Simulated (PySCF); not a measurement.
All values below come from PBE-D3(BJ)/def2-TZVP // PBE-D3(BJ)/def2-SVP (PySCF). Gas-phase values, no solvent. One relaxed conformer stands for a flexible species; it need not be the lowest. Excitations are Tamm–Dancoff values on a coarser integration grid. The basis has no diffuse functions, so Rydberg states are missing or too high.

Reference species (SMILES): `[SiH3]c1ccc(S)c2ncccc12` (C–C–S–H torsion 180°) (neutral, multiplicity 1).

```
Item                Value
---------------  --------
HOMO–LUMO gap     2.46 eV
LUMO             -2.83 eV
S1–T1 gap (TDA)   0.67 eV
HOMO             -5.29 eV
```

Changed species: `[SiH3]c1c(S)ccc2cccnc12` (C–C–S–H torsion 0°).

Question: Give the shifts of the HOMO–LUMO gap, LUMO, S1–T1 gap (TDA) and HOMO.

Answer: the HOMO–LUMO gap increases by 0.31 eV, to 2.77 eV; the LUMO rises by 0.08 eV, to -2.75 eV; the S1–T1 gap (TDA) stays essentially unchanged; the HOMO falls by 0.22 eV, to -5.51 eV.
